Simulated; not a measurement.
Values are calculated unless marked as measured or tabulated.
The rhenium ion Re2+, configuration [Xe] 4f14 5d5. Level of theory: Dirac Kohn-Sham, BLYP, spin-unpolarised, spherical densities, finite nucleus; open shells fill j = l - 1/2 first; Fermi nuclear charge, rms radius 5.3698 fm (a radial shooting solver on a logarithmic mesh with Libxc functionals).

Unscreened Slater integrals over Kohn-Sham orbitals (eV). Large and small components are both included.

| integral | value |
|---|---|
| F0(5d5/2,5d5/2) | 13.516 |
| F2(5d5/2,5d5/2) | 6.9293 |
| F4(5d5/2,5d5/2) | 4.5398 |
| F0(5d5/2,5d3/2) | 13.736 |
| F2(5d5/2,5d3/2) | 7.0392 |
| G2(5d5/2,5d3/2) | 7.0322 |
| G4(5d5/2,5d3/2) | 4.6096 |
| F0(5d5/2,4f7/2) | 17.657 |
| F2(5d5/2,4f7/2) | 3.8903 |
| F4(5d5/2,4f7/2) | 1.7920 |
| G1(5d5/2,4f7/2) | 1.4105 |
| G3(5d5/2,4f7/2) | 1.2464 |
| G5(5d5/2,4f7/2) | 0.97544 |
| F0(5d5/2,4f5/2) | 17.681 |
| F2(5d5/2,4f5/2) | 3.8313 |
| F4(5d5/2,4f5/2) | 1.7531 |
| G1(5d5/2,4f5/2) | 1.3521 |
| G3(5d5/2,4f5/2) | 1.2060 |
| G5(5d5/2,4f5/2) | 0.94631 |
| F0(5d3/2,5d3/2) | 13.968 |
| F2(5d3/2,5d3/2) | 7.1661 |
| F0(5d3/2,4f7/2) | 18.191 |
| F2(5d3/2,4f7/2) | 4.1508 |
| G3(5d3/2,4f7/2) | 1.3638 |
| G5(5d3/2,4f7/2) | 1.0640 |
| F0(5d3/2,4f5/2) | 18.217 |
| F2(5d3/2,4f5/2) | 4.0890 |
| G1(5d3/2,4f5/2) | 1.5005 |
| G3(5d3/2,4f5/2) | 1.3232 |
| F0(4f7/2,4f7/2) | 42.840 |
| F2(4f7/2,4f7/2) | 20.809 |
| F4(4f7/2,4f7/2) | 13.149 |
| F6(4f7/2,4f7/2) | 9.4868 |
| F0(4f7/2,4f5/2) | 43.157 |
| F2(4f7/2,4f5/2) | 20.964 |
| F4(4f7/2,4f5/2) | 13.248 |
| G2(4f7/2,4f5/2) | 20.879 |
| G4(4f7/2,4f5/2) | 13.197 |
| G6(4f7/2,4f5/2) | 9.5222 |
| F0(4f5/2,4f5/2) | 43.479 |
| F2(4f5/2,4f5/2) | 21.127 |
| F4(4f5/2,4f5/2) | 13.353 |

Cost: the calculation behind this took 0.14 s on one thread (processor not recorded).
